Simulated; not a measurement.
Reactions of C2H8BSb (`BC[CH2][SbH2]`).

Program: an electronic-structure code. Geometries: PBE0-D4/def2-TZVP. ΔE: electronic, gas phase. CBS: MP2 limit from def2 TZ/QZ plus the TZ coupled-cluster correction, frozen cores. This one scheme is used for every species, atoms too. For atomizations the MP2-based limit and the directly extrapolated one differ by several kJ/mol either way, and by 10 to 25 for some Ge, Se and Sn compounds, so smaller differences from it don't rank the levels. No spin–orbit coupling; open shells (•) take unrestricted orbitals. Spin–orbit coupling would lower the free atoms: a little for B, C. Elements past krypton have def2 core potentials. For Sb outer-core shells are correlated without core-valence functions, so the limit isn't a true one: a few kJ/mol of doubt a bond, and 10 to 20 or more in all where bonds break to atoms. One conformer a species, not always the lowest. Close contacts that the SMILES don't draw, and that count in the energies: H···Al 2.02 Å in `B[NH][Al]([F])[SH]`.

Order these by ΔE at CCSD(T)/CBS, lowest first. (An estimate is asked.)
A. `BC[CH2][SbH2]` → B• + 2 C• + 8 H• + Sb•
B. `BC[CH2][SbH2]` + H₂ → `[CH3][SbH2]` + `BC`
C. `BC[CH2][SbH2]` + `C[SiH](S)Cl` → `BS[SiH](C)Cl` + `C[CH2][SbH2]`
D. `BC[CH2][SbH2]` + `[NH2][Al]([F])[SH]` → `B[NH][Al]([F])[SH]` + `C[CH2][SbH2]`
E. `BC[CH2][SbH2]` + CH₃OH → `BCCO` + `[CH3][SbH2]`
F. `BC[CH2][SbH2]` + CH₃OH → `BOC` + `C[CH2][SbH2]`

F (-153.2 kJ/mol), D (-126.3 kJ/mol), C (-95.7 kJ/mol), B (-72.3 kJ/mol), E (-18.9 kJ/mol), A (+4007.1 kJ/mol).

Largest T1 diagnostic: 0.014, for B•.

Wall times of runs on species here (2 to 12 atoms): PBE0-D4/def2-TZVP relaxation (12 runs), 0.15 to 37 s each; PBE0-D4/def2-TZVP vibrational analysis (12 runs), 0.15 s to 3 min each. They ran on 2 to 4 threads of various Arm Neoverse and Intel Xeon processors (where recorded). Some hosts were shared, so the times are rough. The program was a development build.
